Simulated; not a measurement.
Lv I, 116 electrons, occupied as [Rn] 5f14 6d10 7s2 7p2 7d2 (a chosen configuration; the ground configuration is not known).

Method: scalar-relativistic Kohn-Sham, BP86, spin-polarised, spherical densities, finite nucleus; open shells are filled with parallel spins first (spin-orbit coupling, left out, can overturn this in heavy ions); Fermi nuclear charge, rms radius 6.12 fm (estimated from 0.836 A^(1/3) + 0.57 fm); computed with a radial shooting solver on a logarithmic mesh with Libxc functionals.

Energy parts (hartree):
total: -51648.7539
kinetic: 70720.1306
electron-nucleus: -139715.1524
Hartree: 18080.9883
exchange-correlation: -734.7204

Orbitals (lengths in bohr, moments of r in powers of bohr; r(max) is where P^2 peaks; r(90%) holds 90 % of the orbital's charge):
orbital	occ.	eigenvalue (hartree)	<r^2>	<1/r>	r(max)	r(90%)
1s up	1	-7791.622	0.0001233	206.4	0.004747	0.0176
1s down	1	-7791.621	0.0001233	206.4	0.004747	0.0176
2s up	1	-1615.999	0.001784	48.67	0.03186	0.0611
2s down	1	-1615.999	0.001784	48.67	0.03186	0.0611
2p up	3	-1180.583	0.001943	32.97	0.03032	0.0654
2p down	3	-1180.583	0.001943	32.97	0.03032	0.0654
3s up	1	-437.4091	0.01171	17.13	0.09303	0.149
3s down	1	-437.4086	0.01171	17.13	0.09303	0.149
3p up	3	-321.8646	0.01456	12.93	0.1030	0.168
3p down	3	-321.8641	0.01456	12.93	0.1030	0.168
3d up	5	-256.9755	0.01254	11.54	0.08572	0.160
3d down	5	-256.9750	0.01254	11.54	0.08572	0.160
4s up	1	-127.6953	0.05225	7.455	0.2066	0.308
4s down	1	-127.6945	0.05225	7.455	0.2066	0.308
4p up	3	-90.37987	0.06798	5.904	0.2347	0.352
4p down	3	-90.37912	0.06798	5.904	0.2347	0.352
4d up	5	-65.73869	0.07351	5.256	0.2379	0.372
4d down	5	-65.73790	0.07351	5.256	0.2379	0.372
4f up	7	-43.57060	0.06582	4.881	0.1998	0.363
4f down	7	-43.56985	0.06582	4.881	0.1998	0.363
5s up	1	-34.74665	0.1988	3.545	0.4100	0.592
5s down	1	-34.74519	0.1988	3.545	0.4100	0.592
5p up	3	-22.21018	0.2723	2.844	0.4750	0.696
5p down	3	-22.20886	0.2723	2.844	0.4750	0.696
5d up	5	-13.10437	0.3458	2.435	0.5211	0.794
5d down	5	-13.10280	0.3457	2.435	0.5211	0.794
5f up	7	-4.86706	0.4729	2.020	0.5658	0.954
5f down	7	-4.86488	0.4728	2.020	0.5658	0.954
6s up	1	-7.26224	0.7870	1.650	0.7996	1.18
6s down	1	-7.25849	0.7870	1.650	0.7996	1.18
6p up	3	-3.71129	1.230	1.264	0.9733	1.49
6p down	3	-3.70739	1.229	1.264	0.9735	1.48
6d up	5	-1.21099	2.231	0.9239	1.214	2.05
6d down	5	-1.19927	2.191	0.9301	1.213	2.03
7s up	1	-1.02368	4.158	0.6681	1.732	2.75
7s down	1	-0.98871	4.053	0.6784	1.718	2.71
7p up	2	-0.38403	8.747	0.4499	2.400	4.06
7p down	0	-0.32504	8.762	0.4538	2.367	4.08
7d up	2	-0.05223	37.37	0.2193	4.513	8.70

The highest occupied level is 7d up at -1.421 eV. The configuration is held as typed, so some empty levels lie below it. The spin density at the nucleus is -171.1 e/bohr^3 (1s -4.9, 2s 1.8, 3s 1.7, 4s 0.6, 5s 1.2, 6s -2.5, 7s -169.1). The density falls to 0.001 e/bohr^3 at r = 5.57 bohr.

The calculation behind this took 0.4 s of wall time on one thread (processor not recorded).
